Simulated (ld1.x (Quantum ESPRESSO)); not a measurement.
## hafnium: ultrasoft pseudisation with Wu–Cohen, scalar-relativistic reference atom.

The input file (ld1.x (Quantum ESPRESSO) 7.5):

```
&input
   title='Hf', zed=72., rel=1, dft='WC', iswitch=3,
   config='[Xe] 4f14 5d2.5 6s1.5 6p0',
   nld=3, rlderiv=2.55, eminld=-7.0, emaxld=5.0, deld=0.02
 /
 &inputp
   pseudotype=3, tm=.true., lloc=-1, rcloc=1.80,
   nlcc=.true., rcore=1.65,
   which_augfun='PSQ', rmatch_augfun_nc=.true.,
   file_pseudopw='Hf.UPF', file_wfcaegen='ae.wfc', file_wfcncgen='nc.wfc', file_beta='beta', file_chi='chi', file_wfcusgen='us.wfc'
 /
6
5S  1  0   2.00   0.00  1.75  2.05  0.0
6S  2  0   1.50   0.00  1.75  2.05  0.0
5P  2  1   6.00   0.00  1.95  2.30  0.0
6P  3  1   0.00   0.00  1.95  2.30  0.0
5D  3  2   2.50   0.00  2.10  2.35  0.0
5D  3  2   0.00   1.50  2.10  2.35  0.0
 &test
   configts(1)='5s2 5p6 5d2.5 6s1.5 6p0'
 /
```

Command:

```bash
ld1.x < Hf.in > Hf.out
```

Resulting log (shortened: banner, matrices, multipoles, cross overlaps and the repeated all-electron block are left out):

```
Program LD1 v.7.5
     --------------------------- All-electron run ----------------------------

     Hf
     scalar relativistic calculation

     atomic number is 72.00
     dft =WC   lsd =0 sic =0 latt =0  beta=0.20 tr2=1.0E-14
     Exchange-correlation= WC
                           (   1   4  11   4   0   0   0)
     mesh =1271 r(mesh) =  99.31870 a.u. xmin = -7.00 dx = 0.01250
     1 Ry =  13.60569312 eV, c = 137.03599908

     n l     nl                  e(Ry)          e(Ha)          e(eV)
     1 0     1S 1( 2.00)     -4798.1199     -2399.0599    -65281.7469
     2 0     2S 1( 2.00)      -820.5060      -410.2530    -11163.5527
     2 1     2P 1( 6.00)      -720.4925      -360.2463     -9802.8001
     3 0     3S 1( 2.00)      -186.8987       -93.4494     -2542.8868
     3 1     3P 1( 6.00)      -157.0232       -78.5116     -2136.4101
     4 0     4S 1( 2.00)       -37.5952       -18.7976      -511.5082
     4 1     4P 1( 6.00)       -27.7935       -13.8968      -378.1503
     3 2     3D 1(10.00)      -121.6500       -60.8250     -1655.1332
     5 0     5S 1( 2.00)        -4.8691        -2.4346       -66.2480
     5 1     5P 1( 6.00)        -2.5622        -1.2811       -34.8600
     4 2     4D 1(10.00)       -15.1276        -7.5638      -205.8220
     4 3     4F 1(14.00)        -1.1813        -0.5907       -16.0726
     5 2     5D 1( 2.50)        -0.1701        -0.0851        -2.3147
     6 0     6S 1( 1.50)        -0.3624        -0.1812        -4.9305
     6 1     6P 1( 0.00)        -0.0937        -0.0469        -1.2752

     final scf error:  7.9E-15 reached in  22 iterations

     Etot =  -30154.140401 Ry,  -15077.070201 Ha, -410267.980688 eV

     Ekin =   33043.147660 Ry,   16521.573830 Ha,  449574.926884 eV
     Encl =  -74401.191486 Ry,  -37200.595743 Ha,-1012279.779346 eV
     Eh   =   11816.912808 Ry,    5908.456404 Ha,  160777.289331 eV
     Exc  =    -613.009384 Ry,    -306.504692 Ha,   -8340.417557 eV

     normalization and overlap integrals

     s(1S/1S) =  1.000000  <r> =   0.0190  <r2> =    0.0005  r(max) =   0.0120
     s(2S/2S) =  1.000000  <r> =   0.0804  <r2> =    0.0076  r(max) =   0.0679
     s(2P/2P) =  1.000000  <r> =   0.0717  <r2> =    0.0063  r(max) =   0.0556
     s(3S/3S) =  1.000000  <r> =   0.2087  <r2> =    0.0498  r(max) =   0.1917
     s(3P/3P) =  1.000000  <r> =   0.2085  <r2> =    0.0504  r(max) =   0.1893
     s(4S/4S) =  1.000000  <r> =   0.4682  <r2> =    0.2476  r(max) =   0.4375
     s(4P/4P) =  1.000000  <r> =   0.4977  <r2> =    0.2818  r(max) =   0.4599
     s(3D/3D) =  1.000000  <r> =   0.1890  <r2> =    0.0419  r(max) =   0.1550
     s(5S/5S) =  1.000000  <r> =   1.1356  <r2> =    1.4520  r(max) =   1.0109
     s(5P/5P) =  1.000000  <r> =   1.3457  <r2> =    2.0627  r(max) =   1.1599
     s(4D/4D) =  1.000000  <r> =   0.5352  <r2> =    0.3324  r(max) =   0.4716
     s(4F/4F) =  1.000000  <r> =   0.6779  <r2> =    0.5972  r(max) =   0.4542
     s(5D/5D) =  1.000000  <r> =   2.5915  <r2> =    8.5099  r(max) =   1.7089
     s(6S/6S) =  1.000000  <r> =   3.4724  <r2> =   13.7650  r(max) =   2.9251
     s(6P/6P) =  1.000000  <r> =   5.2206  <r2> =   32.0263  r(max) =   4.0994

     ------------------------ End of All-electron run ------------------------

     --------------------- Generating US pseudopotential ---------------------

      Generating local potential from pseudized AE potential:
      Matching radius rcloc =   1.8000

      Local pseudo, rcloc= 1.819 Estimated cut-off energy=     7.57 Ry

      Computing core charge for nlcc:

       r > 1.67 : true rho core
       r < 1.67 : rho core = a sin(br)/r    a=   1.27  b=   1.62

      Integrated core pseudo-charge :   1.70
      Wfc-us  5S rcutus= 2.061  Estimated cut-off energy=    13.38 Ry
      Wfc-us  6S rcutus= 2.061  Estimated cut-off energy=    27.26 Ry
      Wfc-us  5P rcutus= 2.278  Estimated cut-off energy=    16.63 Ry
      Wfc-us  6P rcutus= 2.278  Estimated cut-off energy=    31.04 Ry
      Wfc-us  5D rcutus= 2.336  Estimated cut-off energy=    20.80 Ry
      Wfc-us  5D rcutus= 2.336  Estimated cut-off energy=    33.56 Ry

     Q pseudized with Bessel functions
     Expected ecutrho=      98.1587 due to l1=  2   l2=  2

     ------------------- End of pseudopotential generation -------------------

     Computing logarithmic derivative in   2.56537
     Computing logarithmic derivative in   2.56537
     Computing the partial wave expansion
     R is outside the sphere for l=    0 j= 0.00
     R is outside the sphere for l=    0 j= 0.00
     R is outside the sphere for l=    1 j= 0.00
     R is outside the sphere for l=    1 j= 0.00
     R is outside the sphere for l=    2 j= 0.00
     R is outside the sphere for l=    2 j= 0.00

     ---------------------- Testing the pseudopotential ----------------------

     Hf
     scalar relativistic calculation

     atomic number is 72.00   valence charge is 12.00
     dft =WC   lsd =0 sic =0 latt =0  beta=0.20 tr2=1.0E-14
     mesh =1271 r(mesh) =  99.31870 xmin = -7.00 dx = 0.01250

     n l     nl             e AE (Ry)        e PS (Ry)    De AE-PS (Ry)
     1 0     5S   1( 2.00)       -4.86914       -4.86911       -0.00003
     2 1     5P   1( 6.00)       -2.56217       -2.56214       -0.00002
     3 2     5D   1( 2.50)       -0.17013       -0.17012       -0.00001
     2 0     6S   1( 1.50)       -0.36239       -0.36238       -0.00000
     3 1     6P   1( 0.00)       -0.09373       -0.09373       -0.00000

     eps = 5.4E-15  iter =  9

     Etot =  -30154.140401 Ry,  -15077.070201 Ha, -410267.980688 eV
     Etotps =  -100.318583 Ry,     -50.159291 Ha,   -1364.903849 eV

     Ekin =      25.331745 Ry,      12.665872 Ha,     344.655943 eV
     Encl =    -195.071345 Ry,     -97.535673 Ha,   -2654.080863 eV
     Ehrt =      75.855322 Ry,      37.927661 Ha,    1032.064232 eV
     Ecxc =     -14.058495 Ry,      -7.029248 Ha,    -191.275571 eV
     (Ecc =      -1.191390 Ry,      -0.595695 Ha,     -16.209683 eV)
     Epseu=       7.624192 Ry,       3.812096 Ha,     103.732411 eV

     ---------------------- End of pseudopotential test ----------------------
```

The ghost test of this file was not conclusive. Its overlap operator is not positive definite in a basis up to 400 Ry (lowest eigenvalue p -0.36), so the file is unfit for use: the generalised eigenproblem breaks down once the basis is large enough, and its test numbers describe a broken file.

Generation and configuration tests took about 2.6 s on one core of a shared server CPU.
